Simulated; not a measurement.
Computed order of ionisation of tennessine. At each step one electron was removed from each of the four highest sub-shells of the ion before, moves of one valence electron (up to charge 6) and the configuration listed by NIST were tried, and the lowest configuration was kept. Calculated with a radial shooting solver on a logarithmic mesh with Libxc functionals: Dirac Kohn-Sham, relativistic LDA (MacDonald-Vosko exchange, VWN5 correlation), spin-unpolarised, spherical densities, finite nucleus; Fermi nuclear charge, rms radius of each element as measured or else 0.836 A^(1/3) + 0.57 fm. Sub-shells are occupied by j as written (lower j first in brackets).

species,lowest configuration found,margin to the next tried (eV),IE (eV)
Ts28+,"[Hg] 5f(5/2: 6, 7/2: 3)",11.372,801.01
Ts29+,"[Hg] 5f(5/2: 6, 7/2: 2)",11.625,839.94
Ts30+,"[Hg] 5f(5/2: 6, 7/2: 1)",11.881,879.40
Ts31+,"[Hg] 5f(5/2: 6, 7/2: 0)",12.140,927.90
Ts32+,"[Xe] 4f14 5d10 5f(5/2: 6, 7/2: 0) 6s1",3.878,959.27
Ts33+,"[Xe] 4f14 5d10 5f(5/2: 6, 7/2: 0)",7.580,1002.2
Ts34+,"[Xe] 4f14 5d10 5f(5/2: 5, 7/2: 0)",219.93,1043.9
Ts35+,"[Xe] 4f14 5d10 5f(5/2: 4, 7/2: 0)",220.55,1086.2
Ts36+,"[Xe] 4f14 5d10 5f(5/2: 3, 7/2: 0)",221.12,1129.0
Ts37+,"[Xe] 4f14 5d10 5f(5/2: 2, 7/2: 0)",221.65,1172.3
Ts38+,"[Xe] 4f14 5d10 5f(5/2: 1, 7/2: 0)",222.14,1216.1
Ts39+,[Xe] 4f14 5d10,222.58,1483.3

Spin polarisation and multiplet splitting are left out, so open shells lie too high by an amount that depends on their filling.

Time and hardware: 13 timed runs behind this took 0.19 to 0.22 s of wall time each (median 0.2 s), on one thread (processor not recorded).
